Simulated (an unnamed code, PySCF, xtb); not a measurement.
Breaking the Mg1–H2 bond in CH4Mg (SMILES [CH3][MgH]) (multiplicity 1 held, fragments rigid). Energies count from the point at 1.704 Å.
Geometry at that point (charge 0, multiplicity 1):
```xyz
6

Mg    -0.72812    -0.38871    -0.10749
H     -2.21912    -1.18469    -0.32759
C      1.09920     0.58682     0.16227
H      1.57195     0.30753     1.10856
H      0.98073     1.67440     0.17041
H      1.80863     0.34637    -0.63514
```

Restricted levels (R-, RO-) in cc, def2 and unpolarised 6-31G sets keep to the state of the molecule at rest. U- levels take the lowest unrestricted solution at each point, which mixes spins at long bonds. Active spaces are followed from a long bond inwards. Curves can end on different states.

Cores are frozen in the correlated methods. Rows in 3-21G, 6-31G* carry no dispersion term and start afresh at each structure (6-31G* with six Cartesian d functions).

Programs: unnamed code; PySCF for 3-21G rows, 6-31G* rows; xtb for the GFN methods.  The GFN methods have no spin term and hold the electronic entropy of 300 K.

| level | energy at R = 5.454 Å (kcal/mol) |
|---|---|
| GFN2-xTB | 76.57 |
| R-HF/3-21G | 139.91 |
| R-HF/6-31G* | 135.71 |
| R-HF/def2-TZVPPD | 125.90 |
| U-PBE/def2-TZVPPD | 67.37 |
| R-B3LYP/def2-TZVPPD | 97.06 |
| R-MP2/def2-TZVPPD | 101.83 |
| R-CCSD/def2-TZVPPD | 76.82 |
| FIC-MRCISD+Q on CASSCF(2,2)/def2-TZVPPD | … |

With the bond stretched this far, R-CCSD on its closed-shell reference ends too high, which is a failure of the method and not the bond's true energy.

Q: Some entries are withheld; supply them.

A: 
- FIC-MRCISD+Q on CASSCF(2,2)/def2-TZVPPD, energy at R = 5.454 Å (kcal/mol): 71.69

Doubts at one or more of the structures used: a restricted determinant that unrestricted orbitals would lower (R-HF/3-21G, R-HF/6-31G*, R-HF/def2-TZVPPD, R-B3LYP/def2-TZVPPD, R-MP2/def2-TZVPPD, R-CCSD/def2-TZVPPD); a spin-contaminated determinant (U-PBE/def2-TZVPPD); other coupled-cluster roots lie near (R-CCSD/def2-TZVPPD); T1 above 0.05 (R-CCSD/def2-TZVPPD).
